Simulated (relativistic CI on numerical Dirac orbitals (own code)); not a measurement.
Sensitivity of the levels of Mt XXXVI to α and to the nuclear radius

These numbers are calculated, not measured: Dirac-Coulomb-Breit CI, orbitals from a KLI potential per configuration, derivatives by finite differences, unscaled Slater integrals, QED left out (own radial code, finite nucleus).

Configuration list (outside the closed core [Kr] 4d10 4f14): 5s²5p⁶5d⁶, 5s²5p⁶5d⁵5f, 5s²5p⁴5d⁸, 5s²5p⁶5d⁵6s, 5s5p⁶5d⁷, 5s²5p⁶5d⁴6s², 5p⁶5d⁸, 5s5p⁶5d⁶6s. Levels of other configurations are missing.

With x = (α/α₀)² − 1 an excitation energy changes as ω = ω₀ + qx; K = 2q/ω₀ is the relative enhancement. Terms are leading LS components, so labels can repeat. The field-shift factor is F = δν/δ⟨r²⟩ for the transition from the lowest level.

Lowest level 5s²5p⁶5d⁶ ³F4.

```tsv
Level	ω₀ (cm⁻¹)	q (cm⁻¹)	F (GHz/fm²)
5s²5p⁶5d⁶ ³P2	17868	1863	-3.16
5s²5p⁶5d⁶ ³P0	64353	8535	6.03
5s²5p⁶5d⁶ ⁵D3	241472	268100	83.1
5s²5p⁶5d⁶ ⁵D4	245623	263600	83.5
5s²5p⁶5d⁶ ⁵D1	252271	268000	84.5
5s²5p⁶5d⁶ ³G5	269648	263500	84.1
5s²5p⁶5d⁶ ³H6	272662	263100	84.4
5s²5p⁶5d⁶ ³F2	282852	265900	78.8
5s²5p⁶5d⁶ ³D3	288315	265800	86.6
5s²5p⁶5d⁶ ³P0	307910	262800	87.7
5s²5p⁶5d⁶ ³P1	321285	268600	87.2
5s²5p⁶5d⁶ ¹G4	325095	268100	87.7
5s²5p⁶5d⁶ ³D2	325140	272000	89.4
```

At this charge energies of transitions that change n are usually good to better than 1 %, and those within a shell (Δn = 0) to a few per cent. Terms inside the open d or f shell come out 10 to 20 % too wide with unscaled integrals.

**Question.** Which transition from the lowest level has the largest |K|?

**Answer.** 5s²5p⁶5d⁶ ⁵D3 at 241472 cm⁻¹, K = 2.22.
